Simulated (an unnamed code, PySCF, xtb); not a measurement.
Constitutional and geometric isomers with formula H8OSi3. Isolated molecules, 0 K electronic values unless said otherwise. One relaxed conformer stands for each flexible species; it need not be the lowest. Strings in code marks are SMILES.

Quantity: electronic energy of isomers of H8OSi3 relative to `[SiH3]O[SiH2][SiH3]` (Si–O–Si–Si torsion 9°), in kcal/mol.

Level 1: B3LYP-D3(BJ)/def2-TZVP // PBE0-D3(BJ)/def2-TZVP (PySCF)
Level 2: PBE-D3(BJ)/def2-TZVP // PBE0-D3(BJ)/def2-TZVP (PySCF)
Level 3: frozen-core MP2/cc-pVTZ // PBE0-D3(BJ)/def2-TZVP (unnamed code)
Level 4: GFN2-xTB (xtb)

```
species                                                                 level 2  level 3  level 4
----------------------------------------------------------------------  -------  -------  -------
`O[SiH2][SiH2][SiH3]` (H–O–Si–Si torsion 178°, O–Si–Si–Si torsion 51°)     17.4     22.7     48.6
`O[SiH]([SiH3])[SiH3]` (H–O–Si–Si torsion 57°)                             19.1     25.2     49.9
```

**Question.** What does level 1 give for each?

**Answer.** 
- `O[SiH2][SiH2][SiH3]` (H–O–Si–Si torsion 178°, O–Si–Si–Si torsion 51°): 23.7
- `O[SiH]([SiH3])[SiH3]` (H–O–Si–Si torsion 57°): 25.6
